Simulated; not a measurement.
Results of a calculation; reference values are marked as such.
Dispersion coefficients C6 (hartree bohr^6) between ground-configuration atoms and ions, from the Casimir-Polder integral (3/pi) of alpha_A(iw) alpha_B(iw). Code: a radial shooting solver on a logarithmic mesh with Libxc functionals. Model: scalar-relativistic Kohn-Sham, LB94 model potential, spin-unpolarised, spherical densities, finite nucleus; Fermi nuclear charge, rms radius of each element as measured or else 0.836 A^(1/3) + 0.57 fm. Response by self-consistent Sternheimer equations with the Hartree and adiabatic LDA kernel, the relativistic mass of each level held fixed and spin-orbit coupling left out. For heavy and open-shell atoms this level of theory can miss by tens of per cent.

\begin{tabular}{lrrrrrrr}
C6 & Ag3+ & Ta & F2+ & Si+ & Rb+ & Sg2+ & Cl \\ \hline
Ag3+ & 18.56 &  &  &  &  &  &  \\
Ta & 89.38 & 731.7 &  &  &  &  &  \\
F2+ & 5.269 & 25.30 & 1.496 &  &  &  &  \\
Si+ & 33.35 & 255.4 & 9.434 & 91.66 &  &  &  \\
Rb+ & 31.18 & 178.7 & 8.827 & 66.48 & 56.51 &  &  \\
Sg2+ & 50.08 & 309.8 & 14.19 & 113.0 & 91.71 & 151.9 &  \\
Cl & 37.56 & 248.6 & 10.63 & 91.19 & 71.65 & 118.6 & 94.54 \\
\end{tabular}

Static polarisabilities (bohr^3): Ag3+ ([Kr] 4d8) 4.067, Ta ([Xe] 4f14 5d3 6s2) 62.83, F2+ ([He] 2s2 2p3) 1.152, Si+ ([Ne] 3s2 3p1) 17.98, Rb+ ([Kr]) 9.321, Sg2+ ([Rn] 5f14 6d3 7s1) 18.63, Cl ([Ne] 3s2 3p5) 14.96. The combination rule 2 Ca Cb / ((alpha_b/alpha_a) Ca + (alpha_a/alpha_b) Cb) gives 115.3 for Si+-Sg2+, against 113.0 from the integral.

Cost: 7 timed runs behind this needed 0.19 to 5.4 s of wall time each (median 0.84 s), on one thread (processor not recorded).
